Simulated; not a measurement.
Ideal-gas functions of CH$_{4}$FOSn (`[CH3][SnH]([O])[F]`) radical at 600 K and 1 bar, from a frequency run at PBE0-D4/def2-TZVP.

Molar mass 169.75 g/mol, point group C1 (symmetry number 1), electronic degeneracy 2, moments of inertia 111.625, 117.178, 177.875 u Å². Harmonic wavenumbers (cm⁻¹, unscaled): 48, 128, 153, 178, 494, 548, 549, 609, 617, 779, 789, 1228, 1446, 1448, 1970, 3078, 3181, 3183.

Use S(trans) = R[1.5 ln M + 2.5 ln T − 1.1517]; rotational temperatures θ = 24.2544 K / I; S(rot) = R[ln(√π/σ · √(T³/θAθBθC)) + 1.5]; for each mode x = 1.438777 ν̃/T, S = R[x/(eˣ − 1) − ln(1 − e⁻ˣ)] and H = RT x/(eˣ − 1); 1 cm⁻¹ = 0.0119627 kJ/mol; R = 8.31446 J/(mol·K).

Q: By hand: the entropy, in J/(mol·K).

A: Translation 187.4. Rotation: θ = 0.2173, 0.207, 0.1364 K, giving 118.2. Vibration, mode by mode: 26.29, 18.17, 16.70, 15.46, 7.38, 6.62, 6.60, 5.87, 5.78, 4.23, 4.15, 1.81, 1.19, 1.19, 0.43, 0.04, 0.03, 0.03, in all 122.0. Electronic 5.8. Sum 433.4 J/(mol·K).

Q: By hand: H − E and G − E in kJ/mol, counted from the electronic energy.

A: Zero-point energy ½ × 20426 × 0.0119627 = 122.2; thermal vibration 34.5; translation, rotation and pV give 4 RT = 20.0. H − E = 176.7 kJ/mol, and G − E = 176.7 − 600 × 433.4/1000 = -83.3 kJ/mol.

Vibration gives 28 % of the entropy, 44.5 J/(mol·K) of it from the modes under 150 cm⁻¹: soft modes count most, and the harmonic formula is weakest for them. The sum counts one conformer and one mirror image; others add a mixing term.

Wall-clock times of runs on this molecule (8 atoms): PBE0-D4/def2-TZVP relaxation, 19 s; PBE0-D4/def2-TZVP vibrational analysis, 45 s. They ran on 4 threads of AMD EPYC 9R45. The hosts were shared with other jobs. The program was a development build.
